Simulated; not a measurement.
Computed with an electronic-structure code on PBE0-D4/def2-TZVP structures; ΔE is electronic, products minus reactants. CCSD(T)/CBS is the MP2 limit (def2-TZVPP, def2-QZVPP) plus CCSD(T) − MP2 in def2-TZVPP, frozen cores. Functionals use def2-TZVPP. Each species was taken in one conformer, which may not be the lowest.

`BBC[SiH3]` + `C#CCCCl` → `BBCCCl` + `C#CC[SiH3]`  (formal exchange of groups at a B–C bond)

`BBC[SiH3]`:

```xyz
12

B     0.712   -1.055    1.784
B     0.905   -0.591    0.221
C    -0.166   -0.482   -0.887
Si   -0.856    1.278   -0.806
H     0.408   -0.287    2.655
H     0.930   -2.182    2.139
H     2.024   -0.228   -0.064
H    -1.038   -1.132   -0.765
H     0.232   -0.582   -1.902
H     0.233    2.284   -0.914
H    -1.805    1.482   -1.933
H    -1.579    1.494    0.474
```

`C#CCCCl`:

Cartesian coordinates in Å:
```
C -1.136 0.023 -2.043
C -0.810 -0.152 -0.901
C -0.375 -0.340 0.472
C 0.983 0.303 0.701
Cl 1.512 0.071 2.385
H -1.437 0.171 -3.053
H -1.106 0.096 1.159
H -0.318 -1.407 0.704
H 1.741 -0.141 0.058
H 0.946 1.376 0.518
```

`BBCCCl`:

Cartesian coordinates in Å:
```
B -1.676 -0.039 -1.152
B -0.040 -0.098 -1.172
C 0.986 -0.035 0.009
C 0.394 0.106 1.390
Cl 1.650 0.165 2.665
H -2.350 -1.030 -1.090
H -2.279 0.994 -1.261
H 0.448 -0.208 -2.272
H 1.683 0.789 -0.196
H 1.616 -0.933 -0.050
H -0.181 1.026 1.489
H -0.250 -0.737 1.639
```

`C#CC[SiH3]`:

```xyz
10

C    -2.089   -1.123    0.054
C    -1.207   -0.394   -0.310
C    -0.110    0.464   -0.697
Si    1.332    0.303    0.518
H    -2.879   -1.765    0.365
H     0.245    0.208   -1.701
H    -0.430    1.510   -0.728
H     1.816   -1.100    0.538
H     0.886    0.696    1.878
H     2.437    1.199    0.083
```

| level | ΔE (kJ/mol) | difference from CCSD(T)/CBS |
| --- | --- | --- |
| PBE-D4 | 15.0 | -3.2 |
| PBE | 14.7 | -3.5 |
| r2SCAN | 15.6 | -2.6 |
| HF/def2-TZVPP | 15.0 | -3.2 |
| SCS-MP2/def2-TZVPP | 19.4 | 1.2 |
| CCSD/def2-TZVPP | 18.5 | 0.3 |
| CCSD(T)/def2-TZVPP | 19.3 | 1.1 |
| SCS-MP2/def2-QZVPP | 18.7 | 0.5 |
| MP2/CBS(def2) | 19.1 | 0.9 |
| CCSD/CBS(def2) | 17.4 | -0.8 |
| CCSD(T)/CBS | 18.2 | 0 |

Largest T1 diagnostic among the species: 0.012.

In def2-TZVPP, CCSD(T) changes the Hartree–Fock value by +4.3 kJ/mol (the triples alone add +0.8 kJ/mol) and MP2 changes it by +5.2 kJ/mol.

CCSD(T)/CBS has its own doubt, a few kJ/mol and more with outer-core shells, so smaller differences from it don't rank the levels.

Wall-clock times of runs on species here (10 to 12 atoms): PBE-D4/def2-TZVPP single point (4 runs), 2.1 to 4.3 s each on 2 to 4 threads; PBE0-D4/def2-TZVPP single point (4 runs), 2.4 to 4.3 s each on 2 to 4 threads; MP2/def2-QZVPP single point (4 runs), 16 to 35 s each on 2 to 4 threads; PBE0-D4/def2-TZVP relaxation (4 runs), 17 to 47 s each on 2 to 4 threads; CCSD(T)/def2-TZVPP single point (4 runs), 52 s to 9.7 min each on 2 to 4 threads; PBE0-D4/def2-TZVP vibrational analysis (2 runs), 1.9 to 3.5 min each on 2 threads. They ran on AMD EPYC 9R14 or Arm Neoverse V1. The hosts were shared, so the times are rough. The program was a development build.
